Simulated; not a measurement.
Total energies of (Me2In-mu-OH)3 (C₆H₂₁In₃O₃) from the program at PBE0-D4/def2-SVP, gas phase (1 Eh = 27.2114 eV = 2625.5 kJ/mol). The reference geometry is relaxed at PBE0-D4/def2-SVP.

Cartesian coordinates in Å:
```
In 1.693 0.885 -1.234
C 1.819 2.657 -2.470
C 2.965 -0.740 -0.634
O -0.133 -0.050 -1.951
In -1.490 -1.427 -0.963
C -3.357 -1.077 -2.000
C -0.261 -3.097 -0.396
O -1.743 -0.259 0.852
In -0.262 0.621 2.172
C -1.355 2.237 3.106
C 0.984 -1.026 2.771
O 0.858 1.648 0.619
H 0.858 3.196 -2.470
H 2.598 3.340 -2.098
H 2.067 2.391 -3.508
H 2.978 -1.521 -1.410
H 3.995 -0.389 -0.471
H 2.593 -1.177 0.304
H -0.600 0.527 -2.565
H -3.576 0.002 -2.046
H -4.190 -1.577 -1.482
H -3.314 -1.467 -3.028
H 0.794 -2.787 -0.363
H -0.360 -3.919 -1.120
H -0.557 -3.466 0.596
H -2.545 0.274 0.813
H -1.893 2.828 2.347
H -2.090 1.848 3.827
H -0.671 2.909 3.646
H 0.681 -1.407 3.757
H 2.035 -0.705 2.827
H 0.898 -1.841 2.039
H 0.581 2.567 0.534
```

| state | geometry | energy (Eh) |
| --- | --- | --- |
| charge 0 singlet | reference | -1036.61452 |
| charge 1 doublet | reference | -1036.30279 |
| charge 1 doublet | relaxed at PBE0-D4/def2-SVP | -1036.32787 |
| free In atom (doublet) | – | -190.10951 |
| free C atom (triplet) | – | -37.76066 |
| free O atom (triplet) | – | -74.92490 |
| free H atom (doublet) | – | -0.50029 |

In the def2 sets In takes a core potential; there is no spin–orbit coupling.

(1) Work out the vertical ionisation energy to the doublet.

(2) How much does the charge 1 doublet relax, and what is the adiabatic ionisation energy?

(3) What is the binding energy per atom against free atoms?

(1) E(charge 1 doublet) − E(charge 0 singlet) = -1036.30279 − (-1036.61452) = 0.31173 Eh = 8.48 eV. For comparison, −ε of the highest occupied level is 7.13 eV at this level, 1.35 eV less.

(2) Relaxation: -1036.30279 − (-1036.32787) = 0.02508 Eh = 0.68 eV. Adiabatic ionisation energy: 0.28665 Eh = 7.80 eV, without zero-point energy. 

(3) Atoms: 3 × (-190.10951) + 6 × (-37.76066) + 3 × (-74.92490) + 21 × (-0.50029) = -1032.17328 Eh. Binding: -1032.17328 − (-1036.61452) = 4.44124 Eh = 120.85 eV, or 3.66 eV for each of 33 atoms (no zero-point energy, no counterpoise term).

Cost: 3 timed runs behind this (PBE0-D4/def2-SVP single point; inputs of 33 atoms) took 21 to 43 s of wall time each, on 4 threads of Arm Neoverse V2. Launch command: `dft run in.yaml --threads 4 --pin off --events-out ev --progress --plain --max-ram 6963MiB`. The hosts were shared, so the times are rough. The program was a development build.
